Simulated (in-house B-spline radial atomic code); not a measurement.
Ionisation energies along the 65-electron series, configuration [Kr] 4d10 4f14 5s2 5p3, as differences of self-consistent energies. NIST's values go from ground level to ground level; the uncertainty of those that are theory runs from under 0.1 % in few-electron ions to several per cent in heavy many-electron ones. Computed with a radial B-spline atomic code at the basis-set limit: non-relativistic Hartree-Fock, average of the configuration, point nuclei.

This level leaves out relativity, spin-orbit splitting included, which matters for heavy ions.

| ion | configuration after | ionisation energy (eV) | IE/(q+1)² (eV) | -ε less Coulomb ΔSCF (eV) | tabulated value (eV) | tabulated kind | computed minus tabulated (eV) |
| --- | --- | --- | --- | --- | --- | --- | --- |
| W9+ | [Kr] 4d10 4f14 5s2 5p2 | 175.2 | 1.752 | 0.4821 | 179 | semi-empirical | -3.8 |
| Re10+ | [Kr] 4d10 4f14 5s2 5p2 | 200.0 | 1.6529 | 0.4674 | 208 | tabulated theory | -8.0 |
| Os11+ | [Kr] 4d10 4f14 5s2 5p2 | 226.0 | 1.5698 | 0.45598 | 235 | tabulated theory | -9.0 |
| Ir12+ | [Kr] 4d10 4f14 5s2 5p2 | 253.3 | 1.499 | 0.447 | 264 | tabulated theory | -10.7 |
| Pt13+ | [Kr] 4d10 4f14 5s2 5p2 | 281.8 | 1.4379 | 0.43988 | 293 | tabulated theory | -11.2 |
| Au14+ | [Kr] 4d10 4f14 5s2 5p2 | 311.5 | 1.3845 | 0.43419 | 324 | tabulated theory | -12.5 |
| Hg15+ | [Kr] 4d10 4f14 5s2 5p2 | ? | ? | ? | ? | tabulated theory | ? |
| Tl16+ | [Kr] 4d10 4f14 5s2 5p2 | 374.5 | 1.2958 | 0.42597 | 392 | tabulated theory | -17.5 |
| Pb17+ | [Kr] 4d10 4f14 5s2 5p2 | 407.7 | 1.2584 | 0.42303 | 427 | tabulated theory | -19.3 |
| Bi18+ | [Kr] 4d10 4f14 5s2 5p2 | ? | ? | ? | ? | tabulated theory | ? |
| Po19+ | [Kr] 4d10 4f14 5s2 5p2 | ? | ? | ? | ? | tabulated theory | ? |
| At20+ | [Kr] 4d10 4f14 5s2 5p2 | 514.4 | 1.1665 | 0.41736 | 540 | tabulated theory | -25.6 |
| Rn21+ | [Kr] 4d10 4f14 5s2 5p2 | 552.3 | 1.1411 | 0.41623 | 580 | tabulated theory | -27.7 |
| Fr22+ | [Kr] 4d10 4f14 5s2 5p2 | 591.3 | 1.1178 | 0.41538 | 620 | tabulated theory | -28.7 |
| Ra23+ | [Kr] 4d10 4f14 5s2 5p2 | 631.5 | 1.0963 | 0.41476 | 660 | tabulated theory | -28.5 |
| Ac24+ | [Kr] 4d10 4f14 5s2 5p2 | 672.8 | 1.0765 | 0.41434 | 710 | tabulated theory | -37.2 |
| Th25+ | [Kr] 4d10 4f14 5s2 5p2 | 715.2 | 1.058 | 0.41408 | 750 | tabulated theory | -34.8 |
| Pa26+ | [Kr] 4d10 4f14 5s2 5p2 | 758.8 | 1.0409 | 0.41398 | 790 | tabulated theory | -31.2 |
| U27+ | [Kr] 4d10 4f14 5s2 5p2 | 803.5 | 1.0249 | 0.41399 | 840 | tabulated theory | -36.5 |
| Np28+ | [Kr] 4d10 4f14 5s2 5p2 | 849.3 | 1.0099 | 0.41411 | 880 | tabulated theory | -30.7 |
| Pu29+ | [Kr] 4d10 4f14 5s2 5p2 | 896.2 | 0.99583 | 0.41432 | 930 | tabulated theory | -33.8 |

Question: Fill in the row of Hg15+.

Answer: ionisation energy (eV): 342.4; IE/(q+1)² (eV): 1.3375; -ε less Coulomb ΔSCF (eV): 0.42963; tabulated value (eV): 357; computed minus tabulated (eV): -14.6.

Question: Fill in the row of Bi18+.

Answer: ionisation energy (eV): 442.1; IE/(q+1)² (eV): 1.2248; -ε less Coulomb ΔSCF (eV): 0.42068; tabulated value (eV): 464; computed minus tabulated (eV): -21.9.

Question: Fill in the row of Po19+.

Answer: ionisation energy (eV): 477.7; IE/(q+1)² (eV): 1.1943; -ε less Coulomb ΔSCF (eV): 0.41882; tabulated value (eV): 502; computed minus tabulated (eV): -24.3.

Cost: 42 timed runs behind this took 0.06 to 0.25 s of wall time each (median 0.11 s), on one thread (processor not recorded).
